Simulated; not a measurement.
Reactions of `C[CH](C)[In]([OH])[SH]`.

Isolated molecules relaxed with PBE0-D4/def2-TZVP; ΔE leaves out vibrations. CBS: MP2 limit from def2 TZ/QZ plus the TZ coupled-cluster correction, frozen cores. def2 core potentials past Kr. For In, Mg outer-core shells are correlated without core-valence functions, which leaves a few kJ/mol of doubt a bond. Each species was taken in one conformer, which may not be the lowest.

Q: Order these by ΔE at CCSD(T)/CBS, lowest first. (Estimate.)
A. `C[CH](C)[In]([OH])[SH]` + `[OH][MgH]` → `CC(C)[O][MgH]` + `[OH][InH][SH]`
B. `C[CH](C)[In]([OH])[SH]` + `[CH3][Al]([SH])[Cl]` → `C[S][Al]([CH3])[Cl]` + `C[CH2][In]([OH])[SH]`
C. `C[CH](C)[In]([OH])[SH]` + `CC(N)S` → `CSC(C)N` + `C[CH2][In]([OH])[SH]`
D. `C[CH](C)[In]([OH])[SH]` + `NC(O)(F)F` → `CNC(O)(F)F` + `C[CH2][In]([OH])[SH]`

A: C (-0.11 eV), B (+0.16 eV), D (+0.25 eV), A (+0.47 eV).

Largest T1 diagnostic: 0.016, for `[OH][InH][SH]`.

Wall-clock times of runs on species here: PBE0-D4/def2-TZVP vibrational analysis (7 runs), 4.2 s to 3.2 min each. They ran on 2 to 4 threads of Arm Neoverse V1 or Arm Neoverse V2 (where recorded). Some shared hosts; development build.
